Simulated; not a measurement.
The numbers below are computed, except where a source is named.
All-electron atom: the palladium ion Pd2+ in [Kr] 4d8 (the NIST ground configuration). Level of theory: scalar-relativistic Kohn-Sham, Wu-Cohen GGA, spin-polarised, spherical densities, point nucleus; open shells are filled with parallel spins first (spin-orbit coupling, left out, can overturn this in heavy ions) (a radial shooting solver on a logarithmic mesh with Libxc functionals).

Unscreened Slater integrals over Kohn-Sham orbitals (cm^-1). They are taken over the spin-up orbitals. Empty in this configuration: 5s.

| integral | value |
|---|---|
| F0(4d,4d) | 145720 |
| F2(4d,4d) | 72445 |
| F4(4d,4d) | 47251 |
| F0(4d,4p) | 164130 |
| F2(4d,4p) | 80443 |
| G1(4d,4p) | 100940 |
| G3(4d,4p) | 61569 |
| F0(4d,4s) | 169380 |
| G2(4d,4s) | 73752 |
| F0(4d,5s) | 92773 |
| G2(4d,5s) | 16515 |
| F0(4p,4p) | 191170 |
| F2(4p,4p) | 100190 |
| F0(4p,4s) | 199550 |
| G1(4p,4s) | 135320 |
| F0(4p,5s) | 96411 |
| G1(4p,5s) | 6721.9 |
| F0(4s,4s) | 209280 |
| F0(4s,5s) | 97334 |
| G0(4s,5s) | 4415.6 |
| F0(5s,5s) | 77000 |

Derived for the open shells (J is the average intra-shell exchange parameter used in DFT+U). 4d: Racah B = F2/49 - 5 F4/441 = 942.7 cm^-1, C = 35 F4/441 = 3750 cm^-1, C/B = 3.98, F4/F2 = 0.652, J = (F2 + F4)/14 = 8550 cm^-1.

The run behind this took 0.39 s of wall time on one thread (processor not recorded).
